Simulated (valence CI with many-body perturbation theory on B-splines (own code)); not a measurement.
# Energy levels of Lr⁷¹⁺

Calculated by valence CI with perturbative core correlation (CI+MBPT): four valence electrons over a frozen Dirac-Fock core [Ar] 3d10, radial functions for each j: 11 s, 11 p, 10 d, 8 f, 5 g, 2 h, with the one-electron correlation potential Σ1, the two-electron term Σ2, the three-electron term Σ3, Breit, model QED; selected CI, second order for the rest, scaled by the run's own slope (own B-spline code, finite nucleus).

No measured spectrum was set against this ion. As an estimate, large intervals hold to a few tenths of a per cent, small ones and those within an open d or f shell to about a per cent. Among the levels kept, up to 620 cm⁻¹ of a level comes from second order outside the variational space, and about a tenth of that is noise between levels of different J, which matters for small intervals.

Levels 91 to 135 of 172, with energies above the lowest level, (4s^2 4p1/2^2) J=0. "Leading %" is the weight of the configuration and term that name the level; weights of strongly mixed levels are sums over their largest components and can fall short. In the jj column 3d3/2^4 stands for four electrons in 3d with j = 3/2. Lifetimes count E1, E2, E3, M1 and M2 decay at the calculated energies, and are blank where another channel may lead or the interval is too uncertain; long ones can be off by a factor of two.

| No. | Configuration | Term | J | E (eV) | Leading % | Lifetime | g | Leading jj |
| --- | --- | --- | --- | --- | --- | --- | --- | --- |
| 91 | 4s 4p 4d2 | 3D° | 1 | 1890.9 | 27 | 53.4 fs | 0.952 | 4s 4p1/2 4d3/2^2 (99 %) |
| 92 | 4s 4p 4d2 | 3D° | 1 | 1892.6 | 30 | 43.9 fs | 0.910 | 4s 4p1/2 4d3/2^2 (96 %) |
| 93 | 4s 4p 4d2 | 3D° | 2 | 1897.2 | 28 | 34.0 fs | 1.134 | 4s 4p1/2 4d3/2^2 (94 %) |
| 94 | 4p3 4d | 3F° | 4 | 1916.0 | 48 | 178 fs | 1.235 | 4p1/2^2 4p3/2 4d5/2 (92 %) |
| 95 | 4p3 4d | 3D° | 2 | 1924.0 | 32 | 145 fs | 1.215 | 4p1/2^2 4p3/2 4d5/2 (91 %) |
| 96 | 4s 4p3 | 3P° | 2 | 1937.7 | 49 | 98.4 fs | 1.464 | 4s 4p3/2^3 (98 %) |
| 97 | 4p3 4d | 3D° | 3 | 1938.1 | 41 | 142 fs | 1.203 | 4p1/2^2 4p3/2 4d5/2 (89 %) |
| 98 | 4s2 4d2 | 3F | 4 | 1940.7 | 68 | 292 fs | 1.173 | 4s^2 4d5/2^2 (92 %) |
| 99 | 4s2 4d2 | 1D | 2 | 1943.8 | 46 | 314 fs | 1.187 | 4s^2 4d5/2^2 (96 %) |
| 100 | 4p3 4d | 3D° | 1 | 1944.9 | 29 | 149 fs | 1.075 | 4p1/2^2 4p3/2 4d5/2 (90 %) |
| 101 | 4s2 4d2 | 1S | 0 | 1957.4 | 63 | 312 fs |  | 4s^2 4d5/2^2 (97 %) |
| 102 | 4s 4p3 | 1P° | 1 | 1962.4 | 34 | 42.4 fs | 1.167 | 4s 4p3/2^3 (97 %) |
| 103 | 4s 4p 4d2 | 5G° | 3 | 1967.6 | 26 | 502 fs | 1.088 | 4s 4p1/2 4d3/2 4d5/2 (81 %) |
| 104 | 4s 4p 4d2 | 5G° | 4 | 1970.1 | 23 | 960 fs | 1.062 | 4s 4p1/2 4d3/2 4d5/2 (77 %) |
| 105 | 4s 4p 4d2 | 5D° | 2 | 1971.1 | 24 | 526 fs | 1.185 | 4s 4p1/2 4d3/2 4d5/2 (88 %) |
| 106 | 4s 4p 4d2 | 5P° | 1 | 1974.4 | 36 | 533 fs | 1.777 | 4s 4p1/2 4d3/2 4d5/2 (96 %) |
| 107 | 4s 4p 4d2 | 3H° | 5 | 1980.8 | 23 | 2.99 ps | 1.098 | 4s 4p1/2 4d3/2 4d5/2 (72 %) |
| 108 | 4s 4p 4d2 | 3H° | 4 | 1986.1 | 28 | 477 fs | 0.974 | 4s 4p1/2 4d3/2 4d5/2 (83 %) |
| 109 | 4s 4p2 4f | 5G° | 2 | 1989.2 | 24 | 619 fs | 0.938 | 4s 4p1/2 4p3/2 4f5/2 (71 %) |
| 110 | 4s 4p2 4f | 5G° | 3 | 1989.3 | 21 | 403 fs | 1.035 | 4s 4p1/2 4d3/2 4d5/2 (53 %) |
| 111 | 4s 4p 4d2 | 3G° | 3 | 1990.7 | 21 | 395 fs | 1.004 | 4s 4p1/2 4d3/2 4d5/2 (53 %) |
| 112 | 4s 4p2 4f | 5F° | 1 | 1991.4 | 68 | 704 fs | 0.298 | 4s 4p1/2 4p3/2 4f5/2 (92 %) |
| 113 | 4s 4p2 4f | 5G° | 4 | 1996.0 | 23 | 153 fs | 1.157 | 4s 4p1/2 4p3/2 4f5/2 (57 %) |
| 114 | 4s 4p 4d2 | 5G° | 2 | 1996.6 | 10 | 448 fs | 0.970 | 4s 4p1/2 4d3/2 4d5/2 (74 %) |
| 115 | 4s 4p 4d2 | 3D° | 1 | 1999.3 | 45 | 415 fs | 0.905 | 4s 4p1/2 4d3/2 4d5/2 (85 %) |
| 116 | 4s 4p2 4f | 3G° | 4 | 1999.5 | 32 | 215 fs | 1.103 | 4s 4p1/2 4p3/2 4f5/2 (77 %) |
| 117 | 4s 4p2 4f | 3F° | 3 | 1999.5 | 14 | 107 fs | 1.140 | 4s 4p1/2 4d3/2 4d5/2 (53 %) |
| 118 | 4s 4p 4d2 | 3P° | 0 | 2001.8 | 49 | 450 fs |  | 4s 4p1/2 4d3/2 4d5/2 (96 %) |
| 119 | 4s 4p2 4f | 3F° | 2 | 2004.9 | 15 | 91.6 fs | 1.148 | 4s 4p1/2 4d3/2 4d5/2 (57 %) |
| 120 | 4s 4p 4d2 | 3G° | 3 | 2011.7 | 12 | 56.7 fs | 1.063 | 4s 4p1/2 4d3/2 4d5/2 (68 %) |
| 121 | 4s 4p 4d2 | 5S° | 2 | 2013.4 | 12 | 74.5 fs | 1.345 | 4s 4p1/2 4d3/2 4d5/2 (60 %) |
| 122 | 4s 4p2 4f | 3F° | 3 | 2014.1 | 16 | 97.8 fs | 1.137 | 4s 4p1/2 4p3/2 4f5/2 (56 %) |
| 123 | 4s 4p2 4f | 5G° | 5 | 2014.5 | 25 | 448 fs | 1.130 | 4s 4p1/2 4p3/2 4f5/2 (63 %) |
| 124 | 4s 4p2 4f | 5D° | 1 | 2014.7 | 30 | 372 fs | 1.119 | 4s 4p1/2 4p3/2 4f5/2 (88 %) |
| 125 | 4s 4p2 4f | 3P° | 0 | 2016.0 | 62 | 724 fs |  | 4s 4p1/2 4p3/2 4f5/2 (98 %) |
| 126 | 4s 4p2 4f | 5D° | 4 | 2017.6 | 20 | 99.8 fs | 1.200 | 4s 4p1/2 4d3/2 4d5/2 (34 %) |
| 127 | 4s 4p2 4f | 3D° | 2 | 2019.4 | 17 | 73.9 fs | 1.094 | 4s 4p1/2 4d3/2 4d5/2 (54 %) |
| 128 | 4s 4p2 4f | 3G° | 3 | 2019.8 | 54 | 103 fs | 0.920 | 4s 4p1/2 4p3/2 4f5/2 (82 %) |
| 129 | 4s 4p2 4f | 5F° | 5 | 2024.9 | 49 | 1.24 ps | 1.296 | 4s 4p1/2 4p3/2 4f7/2 (96 %) |
| 130 | 4s 4p 4d2 | 1P° | 1 | 2025.6 | 14 | 49.4 fs | 1.128 | 4s 4p1/2 4d3/2 4d5/2 (80 %) |
| 131 | 4s 4p2 4f | 3F° | 2 | 2026.6 | 33 | 72.8 fs | 0.802 | 4s 4p1/2 4p3/2 4f5/2 (89 %) |
| 132 | 4s 4p2 4f | 3H° | 4 | 2028.9 | 31 | 170 fs | 1.013 | 4s 4p1/2 4p3/2 4f5/2 (56 %) |
| 133 | 4s 4p2 4f | 3D° | 3 | 2029.8 | 40 | 436 fs | 1.188 | 4s 4p1/2 4p3/2 4f7/2 (87 %) |
| 134 | 4s 4p2 4f | 3F° | 2 | 2030.4 | 37 | 89.7 fs | 0.920 | 4s 4p1/2 4p3/2 4f5/2 (67 %) |
| 135 | 4s 4p2 4f | 3G° | 4 | 2032.5 | 37 | 187 fs | 1.177 | 4s 4p1/2 4p3/2 4f7/2 (48 %) |

Where two levels of one J and parity lie close, their mixing, g and order are uncertain.

Run time: a run of the calculation behind this took 2.3 min (wall time) on one thread of Arm Neoverse V2. The host was shared with other jobs, which can slow a run.
